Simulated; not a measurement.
Pr27+, configuration [Ar] 3d10 4s1.5 4p2 4f0.5 (fractional occupations, a model configuration). All-electron calculation, scalar-relativistic Kohn-Sham, PBEsol, spin-polarised, spherical densities, finite nucleus; open shells are filled with parallel spins first (spin-orbit coupling, left out, can overturn this in heavy ions); Fermi nuclear charge, rms radius 4.8919 fm. Program: a radial shooting solver on a logarithmic mesh with Libxc functionals.

Normalised radial functions P(r) = r R(r), r in bohr:

r,4s down,4p up,4f up
0.001983,0.1725,0.0075,0.0000
0.002541,0.2079,0.0115,0.0000
0.00323,0.2466,0.0174,0.0000
0.00414,0.2899,0.0267,0.0000
0.005263,0.3329,0.0401,0.0000
0.006744,0.3742,0.0608,0.0000
0.008573,0.4049,0.0901,0.0000
0.0109,0.4173,0.1317,0.0000
0.01397,0.3980,0.1916,0.0001
0.01775,0.3342,0.2687,0.0003
0.02275,0.2077,0.3683,0.0008
0.02892,0.0215,0.4780,0.0018
0.03677,-0.2150,0.5837,0.0042
0.04712,-0.4682,0.6542,0.0097
0.0599,-0.6424,0.6349,0.0213
0.07676,-0.6397,0.4661,0.0464
0.09758,-0.3762,0.1279,0.0939
0.124,0.1290,-0.3401,0.1801
0.159,0.7102,-0.7969,0.3305
0.2021,0.9902,-0.9605,0.5512
0.259,0.6711,-0.6159,0.8519
0.3292,-0.2034,0.1886,1.1665
0.4218,-1.1960,1.1148,1.4087
0.5363,-1.6201,1.5715,1.4303
0.6817,-1.3170,1.3512,1.1673
0.8736,-0.6615,0.7279,0.7009
1.111,-0.2047,0.2455,0.2964
1.423,-0.0324,0.0435,0.0746
1.809,-0.0026,0.0039,0.0107

4s down: eigenvalue -1025.0 eV, 3 radial nodes at r = 0.0296, 0.117, 0.314 bohr, <r> = 0.557 bohr, 90 % of the charge inside 0.788 bohr. 4p up: eigenvalue -954.75 eV, 2 radial nodes at r = 0.105, 0.313 bohr, <r> = 0.571 bohr, 90 % of the charge inside 0.813 bohr. 4f up: eigenvalue -721.41 eV, 0 radial nodes, <r> = 0.554 bohr, 90 % of the charge inside 0.818 bohr.

Run time: the run behind this took 0.28 s of wall time on one thread (processor not recorded).
